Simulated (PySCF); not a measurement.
# Core binding energy against partial charge

C4F3O2 (charge -1).
Numbering: `[O:1]=[C:2]([O-:3])[C:4]#[C:5][C:6]([F:7])([F:8])[F:9]`

Binding energies: delta-SCF UKS SCAN, pcX-2 on the ionised atom, pcseg-1 elsewhere, spin-free X2C (PySCF). Charges: PBE0/pcSseg-1 ground-state density, for the ionised atom.

```json
{"atom": "C5", "environment": "alkyne carbon", "C 1s (eV)": "286.49", "Mulliken (e)": "-0.245", "IAO (e)": "-0.223", "Hirshfeld (e)": "-0.165", "ESP (e)": "-0.311"}
{"atom": "C4", "environment": "alkyne carbon", "C 1s (eV)": "286.88", "Mulliken (e)": "-0.035", "IAO (e)": "-0.004", "Hirshfeld (e)": "-0.029", "ESP (e)": "-0.100"}
{"atom": "C2", "environment": "carboxylate carbon", "C 1s (eV)": "289.57", "Mulliken (e)": "+0.377", "IAO (e)": "+0.513", "Hirshfeld (e)": "+0.115", "ESP (e)": "+0.808"}
{"atom": "C6", "environment": "CF3 carbon", "C 1s (eV)": "294.96", "Mulliken (e)": "+0.829", "IAO (e)": "+0.796", "Hirshfeld (e)": "+0.247", "ESP (e)": "+0.694"}
```

Task: Give the correlation coefficient and slope of binding energy on charge for each scheme.

Result: Mulliken: r = 0.97, slope 8.0 eV per e; IAO: r = 0.93, slope 7.8 eV per e; Hirshfeld: r = 0.93, slope 20.3 eV per e; ESP: r = 0.77, slope 5.4 eV per e. Mulliken charges have the highest r, on only 4 points.

Task: The point-charge model writes a binding energy as kq + V + constant, with V the potential of the other atoms' charges at the site. What does it give with the Hirshfeld charges?

Result: V = Σ 14.40 eV Å × q/r over all other atoms: -2.89 eV at C5, -6.07 eV at C4, -10.78 eV at C2, -7.65 eV at C6. Fitting binding energy − V to q gives k = 34.2 eV per e and leaves an rms residual of 0.97 eV, against 1.27 eV for the fit on q alone. The model has no term for differences in relaxation between sites.

Spin contamination (⟨S²⟩ against 0.75 for a pure doublet) is marked for C 1s of C4 (0.87), which makes this value less certain. The species carries charge -1, so core ionisation leaves a neutral species. The basis sets have no added diffuse functions. Isolated species at its PBE0-D3(BJ)/def2-SVP geometry, gas phase.

Cost: of two timed runs behind this (inputs of 9 atoms), the shorter needed 14 s of wall time and the longer 38 s, on one thread of Arm Neoverse V1. For example: PBE0/pcSseg-1 NMR shielding, 14 s. The hosts were shared with other jobs, which can slow a run.
